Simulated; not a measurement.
cis-MoO2(hfac)2 (C₁₀H₂F₁₂MoO₆), relaxed as a singlet with RKS r2SCAN-D4/def2-SVP, starting from the GFN2-xTB geometry. Force threshold 0.03 eV/Å.

In the def2 sets Mo takes a core potential; there is no spin–orbit coupling. Single mean-field runs in def2-SVP are fitted with def2-universal-jkfit. The restricted singlet is unstable towards broken spin symmetry in Hartree–Fock (as tested in another run); at r2SCAN-D4/def2-SVP this wasn't settled.

Start:

```csv
atom,x (Å),y (Å),z (Å)
Mo1,-0.662,1.081,0.428
O2,-0.261,1.946,1.757
O3,-1.977,1.697,-0.326
O4,1.053,-0.147,0.842
C5,1.228,-0.751,1.916
C6,2.701,-1.106,2.247
F7,3.402,-0.009,2.522
F8,3.278,-1.707,1.205
F9,2.812,-1.927,3.293
C10,0.226,-1.165,2.810
C11,-1.104,-0.942,2.487
C12,-2.188,-1.551,3.414
F13,-3.372,-0.998,3.205
F14,-1.874,-1.397,4.701
F15,-2.302,-2.867,3.197
O16,-1.539,-0.324,1.475
H17,0.486,-1.698,3.711
O18,0.585,1.870,-0.853
C19,0.544,1.852,-2.117
C20,1.275,3.039,-2.796
F21,2.481,3.217,-2.264
F22,0.583,4.165,-2.632
F23,1.437,2.855,-4.108
C24,-0.069,0.890,-2.902
C25,-0.645,-0.235,-2.287
C26,-1.212,-1.320,-3.240
F27,-1.846,-2.274,-2.573
F28,-0.221,-1.896,-3.935
F29,-2.057,-0.797,-4.129
O30,-0.700,-0.472,-1.069
H31,-0.063,0.971,-3.979
```

```json
{"step": "1", "energy (eV)": "-57082.0822", "largest force component (eV/Å)": "3.652", "SCF passes": "25"}
{"step": "2", "energy (eV)": "-57082.5804", "largest force component (eV/Å)": "0.446", "SCF passes": "24"}
{"step": "3", "energy (eV)": "-57082.6122", "largest force component (eV/Å)": "0.256", "SCF passes": "24"}
{"step": "4", "energy (eV)": "-57082.6245", "largest force component (eV/Å)": "0.181", "SCF passes": "24"}
{"step": "5", "energy (eV)": "-57082.6410", "largest force component (eV/Å)": "0.310", "SCF passes": "30"}
{"step": "6", "energy (eV)": "-57082.6536", "largest force component (eV/Å)": "0.255", "SCF passes": "23"}
{"step": "7", "energy (eV)": "-57082.6706", "largest force component (eV/Å)": "0.352", "SCF passes": "30"}
{"step": "8", "energy (eV)": "-57082.6787", "largest force component (eV/Å)": "0.406", "SCF passes": "24"}
{"step": "9", "energy (eV)": "-57082.6874", "largest force component (eV/Å)": "0.370", "SCF passes": "23"}
{"step": "10", "energy (eV)": "-57082.6967", "largest force component (eV/Å)": "0.383", "SCF passes": "24"}
{"step": "11", "energy (eV)": "-57082.7052", "largest force component (eV/Å)": "0.339", "SCF passes": "23"}
{"step": "13", "energy (eV)": "-57082.7204", "largest force component (eV/Å)": "0.202", "SCF passes": "23"}
{"step": "15", "energy (eV)": "-57082.7326", "largest force component (eV/Å)": "0.357", "SCF passes": "24"}
{"step": "17", "energy (eV)": "-57082.7441", "largest force component (eV/Å)": "0.110", "SCF passes": "23"}
{"step": "19", "energy (eV)": "-57082.7510", "largest force component (eV/Å)": "0.145", "SCF passes": "24"}
{"step": "21", "energy (eV)": "-57082.7609", "largest force component (eV/Å)": "0.282", "SCF passes": "23"}
{"step": "23", "energy (eV)": "-57082.7728", "largest force component (eV/Å)": "0.392", "SCF passes": "22"}
{"step": "25", "energy (eV)": "-57082.7875", "largest force component (eV/Å)": "0.181", "SCF passes": "24"}
{"step": "27", "energy (eV)": "-57082.7970", "largest force component (eV/Å)": "0.292", "SCF passes": "31"}
{"step": "29", "energy (eV)": "-57082.8194", "largest force component (eV/Å)": "0.089", "SCF passes": "24"}
{"step": "31 (rejected)", "energy (eV)": "-57082.8165", "largest force component (eV/Å)": "0.507", "SCF passes": "24"}
{"step": "33", "energy (eV)": "-57082.8289", "largest force component (eV/Å)": "0.018", "SCF passes": "23"}
{"step": "35", "energy (eV)": "-57082.8309", "largest force component (eV/Å)": "0.051", "SCF passes": "24"}
{"step": "37", "energy (eV)": "-57082.8320", "largest force component (eV/Å)": "0.034", "SCF passes": "23"}
{"step": "38", "energy (eV)": "-57082.8322", "largest force component (eV/Å)": "0.024", "SCF passes": "23"}
```

Force components are those of the run's own axes.

End:

```xyz
31

Mo   -1.116    1.754    0.700
O    -0.600    2.924    1.792
O    -2.671    2.215    0.253
O     0.809    0.610    0.914
C     0.992   -0.555    1.332
C     2.357   -1.151    0.958
F     3.342   -0.396    1.442
F     2.461   -1.176   -0.380
F     2.509   -2.397    1.415
C     0.066   -1.330    2.062
C    -1.182   -0.813    2.370
C    -2.160   -1.607    3.243
F    -2.457   -0.905    4.337
F    -1.641   -2.781    3.618
F    -3.284   -1.838    2.565
O    -1.668    0.311    1.999
H     0.337   -2.326    2.407
O    -0.095    2.463   -0.893
C     0.458    1.945   -1.923
C     1.283    2.966   -2.713
F     2.240    3.472   -1.935
F     0.494    3.961   -3.123
F     1.857    2.409   -3.785
C     0.377    0.628   -2.347
C    -0.456   -0.284   -1.665
C    -0.495   -1.756   -2.103
F    -1.746   -2.135   -2.356
F    -0.019   -2.510   -1.099
F     0.251   -1.982   -3.188
O    -1.177   -0.025   -0.675
H     0.938    0.308   -3.223
```

By distances, no bond broke or formed. The bond that changes most is Mo1–O4, from 2.15 to 2.25 Å (atoms count from 1).

The force fell under the threshold at step 33, but the optimiser went on and released 0.003 eV more. No frequencies were taken in this run, so the end may be a saddle point.

Run time 2.9 min (2 threads of AMD EPYC 7R13 on a shared host and a share (18 GiB) of an NVIDIA H100 80GB HBM3), peak host memory 0.96 GiB.
